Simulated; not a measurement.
**Nudged elastic band run: BClH₅OP**

input.yaml

```yaml
crystal:
  periodic: [false, false, false]
  atoms:
    - { symbol: B, position_ang: [0.055556, -0.451303, 0.068171] }
    - { symbol: O, position_ang: [-0.162286, -0.803281, 1.366814] }
    - { symbol: H, position_ang: [-1.094291, -0.632307, 1.609871] }
    - { symbol: Cl, position_ang: [1.68774, -0.695418, -0.582568] }
    - { symbol: H, position_ang: [-0.798106, 0.00042, -0.651722] }
    - { symbol: P, position_ang: [0.819441, 3.131833, 1.217774] }
    - { symbol: H, position_ang: [1.952251, 2.282892, 0.978012] }
    - { symbol: H, position_ang: [0.190582, 2.747287, -0.017121] }
    - { symbol: H, position_ang: [0.135616, 2.108577, 1.959068] }
basis:
  gaussian: { orbitals: "6-31G*" }
hamiltonian:
  xc: revpbe
  dispersion: d4
neb:
  order_check: false
  images: 5
  f_tol: 0.05
  max_iterations: 60
  final_atoms:
    - { symbol: B, position_ang: [0.41312572, 0.42248848, 0.17862034] }
    - { symbol: O, position_ang: [-0.42093786, -0.29606611, 1.54145072] }
    - { symbol: H, position_ang: [-1.27127536, 0.19106745, 1.64049232] }
    - { symbol: Cl, position_ang: [1.91214041, -0.62057986, 0.06744995] }
    - { symbol: H, position_ang: [-0.41192058, 0.24454396, -0.683805] }
    - { symbol: P, position_ang: [0.78327336, 2.25981573, 0.84026446] }
    - { symbol: H, position_ang: [1.86690682, 2.56341241, -0.04039531] }
    - { symbol: H, position_ang: [-0.1970445, 2.97127786, 0.06873469] }
    - { symbol: H, position_ang: [0.112235, -0.04725991, 2.33548683] }
  initial_path:
    images:
      - { positions_ang: [[0.055556, -0.451303, 0.068171], [-0.162286, -0.803281, 1.366814], [-1.094291, -0.632307, 1.609871], [1.68774, -0.695418, -0.582568], [-0.798106, 0.00042, -0.651722], [0.819441, 3.131833, 1.217774], [1.952251, 2.282892, 0.978012], [0.190582, 2.747287, -0.017121], [0.135616, 2.108577, 1.959068]] }
      - { positions_ang: [[0.05551656, -0.30803651, 0.04695252], [-0.11313576, -0.53244781, 1.4988239], [-1.0385703, -0.52061134, 1.76296663], [1.69222024, -0.45781277, -0.67547033], [-0.84870543, -0.02210735, -0.64462524], [0.68955768, 2.77085006, 1.03880433], [1.78697553, 2.20483738, 1.20597162], [0.40469759, 2.77925462, -0.15309877], [0.1579469, 1.77477373, 1.86797435]] }
      - { positions_ang: [[0.05547713, -0.16477003, 0.02573403], [-0.06398552, -0.26161463, 1.63083379], [-0.9828496, -0.40891568, 1.91606225], [1.69670047, -0.22020755, -0.76837266], [-0.89930487, -0.04463469, -0.63752848], [0.55967435, 2.40986711, 0.85983466], [1.62170006, 2.12678275, 1.43393124], [0.61881317, 2.81122225, -0.28907655], [0.1802778, 1.44097047, 1.7768807]] }
      - { positions_ang: [[0.05543769, -0.02150354, 0.00451555], [-0.01483528, 0.00921856, 1.76284369], [-0.9271289, -0.29722002, 2.06915788], [1.70118071, 0.01739768, -0.86127499], [-0.9499043, -0.06716204, -0.63043172], [0.42979103, 2.04888417, 0.68086499], [1.45642459, 2.04872813, 1.66189086], [0.83292876, 2.84318987, -0.42505432], [0.2026087, 1.1071672, 1.68578706]] }
      - { positions_ang: [[0.17466703, 0.1264938, 0.06255048], [-0.15020281, -0.092543, 1.68904603], [-1.04184439, -0.13445753, 1.92626936], [1.77150061, -0.1952615, -0.55170001], [-0.77057639, 0.03673996, -0.64822281], [0.54761847, 2.11919469, 0.73399815], [1.593252, 2.22028956, 1.09446214], [0.48960434, 2.88588586, -0.26045798], [0.17248413, 0.72235816, 1.90235365]] }
      - { positions_ang: [[0.29389638, 0.27449114, 0.12058541], [-0.28557034, -0.19430455, 1.61524838], [-1.15655987, 0.02830496, 1.78338084], [1.84182051, -0.40792068, -0.24212503], [-0.59124849, 0.14064196, -0.66601391], [0.66544591, 2.18950521, 0.7871313], [1.73007941, 2.39185098, 0.52703341], [0.14627992, 2.92858186, -0.09586164], [0.14235957, 0.33754913, 2.11892024]] }
      - { positions_ang: [[0.41312572, 0.42248848, 0.17862034], [-0.42093786, -0.29606611, 1.54145072], [-1.27127536, 0.19106745, 1.64049232], [1.91214041, -0.62057986, 0.06744995], [-0.41192058, 0.24454396, -0.683805], [0.78327336, 2.25981573, 0.84026446], [1.86690682, 2.56341241, -0.04039531], [-0.1970445, 2.97127786, 0.06873469], [0.112235, -0.04725991, 2.33548683]] }
```

Command:

```bash
$ dft run input.yaml --threads 1 --pin off --max-ram 2048MiB --backend cpu --events-out ev --progress --plain --runs-dir out
```

Output, in part (warnings, iteration lines, the closing report on the highest movable image, with atoms numbered from 0):

```
NEB end point (image 0): max|allowed force component| = 2.912e-2 eV/Å (the criterion of neb.relax_end_points is 1.000e-2)
NEB end point (image 6): max|allowed force component| = 2.765e-2 eV/Å (the criterion of neb.relax_end_points is 1.000e-2)
NEB iter   1: max|band force component| = 1.489e1 eV/Å  barrier→ = 5.2681 eV  barrier← = 4.3565 eV  Δτ_max = 0.2000 Å  (185 SCF iters)
NEB iter   2: max|band force component| = 5.654e0 eV/Å  barrier→ = 3.0792 eV  barrier← = 2.1676 eV  Δτ_max = 0.2000 Å  (166 SCF iters)
NEB iter   3: max|band force component| = 2.489e0 eV/Å  barrier→ = 1.9872 eV  barrier← = 1.0756 eV  Δτ_max = 0.2000 Å  (160 SCF iters)
NEB iter   4: max|band force component| = 1.370e0 eV/Å  barrier→ = 1.4998 eV  barrier← = 0.5882 eV  Δτ_max = 0.1889 Å  (155 SCF iters)
NEB iter   5: max|band force component| = 5.136e-1 eV/Å  barrier→ = 1.3468 eV  barrier← = 0.4352 eV  Δτ_max = 0.1313 Å  (138 SCF iters)
NEB iter   6: max|band force component| = 7.963e-1 eV/Å  barrier→ = 1.2788 eV  barrier← = 0.3672 eV  CI = image 3  Δτ_max = 0.2000 Å  (141 SCF iters)
NEB iter   7: max|band force component| = 1.309e0 eV/Å  barrier→ = 1.7118 eV  barrier← = 0.8002 eV  CI = image 3  Δτ_max = 0.0996 Å  (146 SCF iters)
NEB iter   8: max|band force component| = 9.229e-1 eV/Å  barrier→ = 1.8110 eV  barrier← = 0.8994 eV  CI = image 3  Δτ_max = 0.2000 Å  (139 SCF iters)
NEB iter   9: max|band force component| = 8.129e-1 eV/Å  barrier→ = 1.9430 eV  barrier← = 1.0314 eV  CI = image 3  Δτ_max = 0.1881 Å  (147 SCF iters)
NEB iter  10: max|band force component| = 3.338e-1 eV/Å  barrier→ = 1.8980 eV  barrier← = 0.9864 eV  CI = image 3  Δτ_max = 0.0777 Å  (138 SCF iters)
NEB iter  11: max|band force component| = 2.936e-1 eV/Å  barrier→ = 1.8815 eV  barrier← = 0.9699 eV  CI = image 3  Δτ_max = 0.0388 Å  (143 SCF iters)
NEB iter  12: max|band force component| = 7.885e-2 eV/Å  barrier→ = 1.8762 eV  barrier← = 0.9646 eV  CI = image 3  Δτ_max = 0.0252 Å  (138 SCF iters)
NEB iter  13: max|band force component| = 8.539e-2 eV/Å  barrier→ = 1.8734 eV  barrier← = 0.9618 eV  CI = image 3  Δτ_max = 0.0126 Å  (146 SCF iters)
NEB iter  14: max|band force component| = 6.585e-2 eV/Å  barrier→ = 1.8724 eV  barrier← = 0.9608 eV  CI = image 3  Δτ_max = 0.0251 Å  (139 SCF iters)
NEB iter  15: max|band force component| = 3.406e-2 eV/Å  barrier→ = 1.8709 eV  barrier← = 0.9593 eV  CI = image 3  Δτ_max = 0.0324 Å  (145 SCF iters)
NEB iter  16: max|band force component| = 7.763e-2 eV/Å  barrier→ = 1.8698 eV  barrier← = 0.9581 eV  CI = image 3  Δτ_max = 0.0502 Å  (28 SCF iters)
NEB iter  17: max|band force component| = 3.444e-2 eV/Å  barrier→ = 1.8695 eV  barrier← = 0.9579 eV  CI = image 3  Δτ_max = 0.0171 Å  (250 SCF iters)
NEB iter  18: max|band force component| = 4.690e-2 eV/Å  barrier→ = 1.8694 eV  barrier← = 0.9578 eV  CI = image 3  Δτ_max = 0.0000 Å  (57 SCF iters)
Total energy: -24610.52402316 eV, -904.4200762390 hartree
Atom 0 at     0.254801     0.251478     0.264315 Å, force    -0.014574     0.002861    -0.003566 eV/Å
Atom 1 at    -0.154663    -0.309391     1.658082 Å, force     0.003367    -0.011236     0.002824 eV/Å
Atom 2 at    -1.112110    -0.526830     1.626278 Å, force     0.005137     0.004638    -0.005610 eV/Å
Atom 3 at     1.771801    -0.487383    -0.356782 Å, force     0.002009    -0.000589     0.000474 eV/Å
Atom 4 at    -0.666689     0.368268    -0.500988 Å, force    -0.000183    -0.006504    -0.001988 eV/Å
Atom 5 at     0.580844     2.413650     1.047699 Å, force     0.015153    -0.011235     0.004485 eV/Å
Atom 6 at     1.970248     2.259810     0.787981 Å, force    -0.001432     0.009171     0.001570 eV/Å
Atom 7 at     0.150394     2.748471    -0.266502 Å, force    -0.002375    -0.003683     0.000678 eV/Å
Atom 8 at    -0.008122     0.970627     1.688217 Å, force    -0.007102     0.016576     0.001134 eV/Å
Dipole moment:    -0.487639     0.108575     0.150659 e Å
```

It converged. The band force fell under the threshold earlier too, but the program's further tests of the path sent the band on. Neighbouring images differ by up to 1.4 eV, so the band resolves the path poorly. A vibrational analysis at the climbing image gives one clearly imaginary mode, 1139i cm⁻¹: a first-order saddle point. The orbitals stay closed-shell, which can raise the energy where a bond breaks towards radicals; this wasn't checked here.

Final band (atoms are numbered from 1 in the order of the input):

```
image  path coordinate (Å)  energy (eV)  P6–H9 (Å)  B1–P6 (Å)  O2–H9 (Å)
    0                 0.00         0.00       1.44       3.84       2.99
    1                 0.67         0.04       1.44       3.47       2.54
    2                 1.34         0.51       1.46       2.90       1.92
    3                 2.01         1.87       1.69       2.32       1.29
    4                 2.90         0.94       2.39       1.99       0.99
    5                 3.78         0.92       2.58       1.99       0.99
    6                 4.66         0.91       2.83       1.99       0.99
```

Time of the run: 4 min on 1 thread of Arm Neoverse V1 (shared host), peak memory 0.12 GiB.
